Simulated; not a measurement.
Results of a calculation; reference values are marked as such.
Mean orbital radii <r> (bohr) of neutral astatine, [Hg] 6p5, at several levels of relativity; Dirac values are averaged over j with weights 2j + 1. Spin-unpolarised spherical Kohn-Sham, PBEsol, point nucleus unless stated (finite: rms radius 5.5391 fm), a radial shooting solver on a logarithmic mesh with Libxc functionals. A level marked "c x" has the speed of light scaled by that factor and shares open shells by 2j + 1; other Dirac levels either fill j = l - 1/2 first or share by 2j + 1.

shell  non-rel.  scalar-rel., finite nucleus  Dirac, low j first  Dirac, 2j+1 shares, finite nucleus  change of magnitude, last against first (%)
3s       0.1874                       0.1660              0.1653                              0.1654                                       -11.77
3p       0.1781                       0.1685              0.1672                              0.1672                                        -6.13
3d       0.1549                       0.1528              0.1528                              0.1528                                        -1.36
4s       0.4067                       0.3634              0.3631                              0.3633                                       -10.68
4p       0.4082                       0.3885              0.3867                              0.3867                                        -5.26
4d       0.4094                       0.4065              0.4067                              0.4067                                        -0.65
4f       0.4095                       0.4178              0.4183                              0.4183                                        +2.15
5s       0.8804                       0.7886              0.7891                              0.7894                                       -10.33
5p       0.9340                       0.8949              0.8920                              0.8920                                        -4.50
5d        1.106                        1.123               1.126                               1.125                                        +1.72
6s        2.207                        1.953               1.959                               1.957                                       -11.29
6p        2.682                        2.628               2.633                               2.623                                        -2.18

Run times: 4 timed runs behind this took 0.11 to 0.18 s of wall time each, on one thread (processor not recorded).
